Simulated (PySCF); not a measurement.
Species: C5H11Si2 (doublet state).
Geometry (GFN2-xTB, Å), atoms numbered from 1 in this order:
```xyz
18
C5H11Si2 angstrom
C     -0.8366    2.4238    0.8124
C     -0.7673    1.4277    0.1506
C     -0.6917    0.1997   -0.6039
Si    -2.4546   -0.4883   -0.9007
C      0.2129   -0.8113    0.1086
C      1.6601   -0.3303    0.1733
Si     2.4559   -0.1397   -1.5403
H     -0.8895    3.3039    1.3805
H     -0.2268    0.4304   -1.5758
H     -2.3272   -1.6900   -1.7301
H     -3.0674   -0.8273    0.3846
H     -3.2483    0.5277   -1.5906
H     -0.1662   -0.9788    1.1212
H      0.1695   -1.7674   -0.4212
H      2.2442   -1.0415    0.7667
H      1.6909    0.6219    0.7077
H      2.4905   -1.3966   -2.2836
H      3.7428    0.5423   -1.5004
```

The hyperfine couplings belong to this conformer and change with its torsions.

The species is `C#C[C@H]([SiH3])CC[SiH2]` [radical].

Computed with UKS B3LYP, pcH-1 on C H Si, non-relativistic, mean-field spin-orbit, GIAO in PySCF. One conformer (not necessarily the lowest) at the GFN2-xTB geometry, without solvent, vibrations or thermal averaging. A GFN2-xTB geometry isn't a minimum of the functional, and hyperfine couplings can be far from their values at a DFT geometry, by a factor of two or more for some ions and for spin on atoms past the first row. No stability test was run, so a lower SCF solution isn't excluded.

Principal values of hyperfine tensors in MHz (contact, dipolar and spin–orbit terms together), for some of the nuclei:

| atom | isotope | A1 | A2 | A3 |
| --- | --- | --- | --- | --- |
| Si7 | 29Si | -583.63 | -316.17 | -315.86 |
| H15 | 1H | 54.73 | 60.08 | 62.66 |
| H17 | 1H | 19.51 | 31.49 | 38.62 |
| H18 | 1H | 9.80 | 21.57 | 29.03 |
| C3 | 13C | 6.15 | 6.98 | 13.56 |
| C6 | 13C | 1.12 | 1.50 | 12.13 |
| H11 | 1H | 1.26 | 1.33 | 2.59 |
| H9 | 1H | -9.11 | -6.42 | 10.66 |

Problem. Split each tensor into its isotropic and traceless parts, and turn a_iso into mT with g = 2.0038.

Solution. a_iso is a third of the trace, T = A − a_iso, and a(mT) = a(MHz)/(g × 13.996). The tensors hold a spin–orbit part: the run splits a_iso into a_FC + a_SO, and T includes its anisotropic share.

| atom | a_iso (MHz) | a_FC | a_SO | a_iso (mT) | T1 | T2 | T3 |
| --- | --- | --- | --- | --- | --- | --- | --- |
| Si7 | -405.22 | -406.25 | 1.03 | -14.449 | -178.41 | 89.04 | 89.36 |
| H15 | 59.16 | 59.16 | 0.00 | 2.109 | -4.43 | 0.93 | 3.50 |
| H17 | 29.87 | 29.85 | 0.03 | 1.065 | -10.36 | 1.62 | 8.74 |
| H18 | 20.13 | 20.11 | 0.02 | 0.718 | -10.34 | 1.44 | 8.90 |
| C3 | 8.89 | 8.90 | -0.01 | 0.317 | -2.74 | -1.92 | 4.66 |
| C6 | 4.92 | 4.89 | 0.03 | 0.175 | -3.80 | -3.42 | 7.21 |
| H11 | 1.73 | 1.73 | 0.00 | 0.062 | -0.46 | -0.40 | 0.86 |
| H9 | -1.63 | -1.63 | 0.00 | -0.058 | -7.49 | -4.80 | 12.28 |

Problem. What spin density at the nucleus of H15 lies behind its contact coupling (g_N = 5.58569)?

Solution. a_FC = 800.24 MHz bohr³ × g_N × ρ(0)/(2S). With a_FC = 59.16 MHz and 2S = 1, ρ(0) = 0.01324 bohr⁻³. In magnitude that is 4.2 % of the 1/π = 0.318 of a free hydrogen atom.

Problem. C5 (13C, g_N = 1.40482) isn't in the table. Its spin density at the nucleus is 0.003108 bohr⁻³. What is its contact coupling?

Solution. By the same relation, a_FC = 3.49 MHz. Its full tensor has the principal values 2.79, 3.26, 4.44 MHz.

Problem. Which nucleus of the table has the largest anisotropic coupling, and what is its form?

Solution. Si7: -178.4, 89.0, 89.4 MHz (the dipolar term alone has -177.5, 88.6, 88.9), axial, in the ratio +1:+1:−2, the form that spin in one p orbital centred on that nucleus gives (the nuclear moment is negative).

Problem. What first-order splitting does H15 cause when the field lies along A1, A2 or A3 of its tensor (g taken as isotropic, no quadrupole term)?

Solution. 2 lines (I = 1/2), spaced by |A_i|/(g × 13.996): 1.95, 2.14, 2.23 mT along the axes of A1, A2 and A3.

On Arm Neoverse V1, one thread (shared host), this took 2.0 min wall (with the writing of density and orbital grids) and 1.1 GiB of memory at its peak.
